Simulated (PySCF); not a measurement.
Ga(Me)3(PH3) (C3H12GaP), SMILES P.[CH3][Ga]([CH3])[CH3] (of its parts, which are bonded in the computed structure), neutral, multiplicity 1.

Geometry: B3LYP-D3(BJ)/def2-SVP. The isomer is the one that the SMILES or the coordinates give; other isomers of the formula were not compared.

Two levels are set side by side: PBE/def2-TZVP (PySCF) and HF/def2-TZVP (PySCF). Same geometry, gas phase. Differences are taken from unrounded values.

```
quantity                       PBE
---------------------------  -----
orbital gap (eV)              4.94
highest occupied level (eV)  -5.80
lowest empty level (eV)      -0.86
dipole moment (D)             2.91
mean polarisability (bohr³)  101.0
```

**Question.** These are the PBE values. What does HF give? (Estimate from the structure and the level; the computed values follow.)

**Answer.** 
| quantity | HF | PBE minus HF |
|---|---|---|
| orbital gap (eV) | 12.83 | -7.89 |
| highest occupied level (eV) | -9.86 | 4.06 |
| lowest empty level (eV) | 2.97 | -3.83 |
| dipole moment (D) | 3.23 | -0.31 |
| mean polarisability (bohr³) | 89.7 | 11.3 |

Without exact exchange PBE keeps part of each electron's self-repulsion, which lifts occupied levels and narrows the gap. Loosely held outer electrons make PBE densities more polarisable. Differences between two approximate levels are no errors against the true value.

Rough cost on one machine, each run with all the roots and properties that it gave: HF against PBE about 1/3.
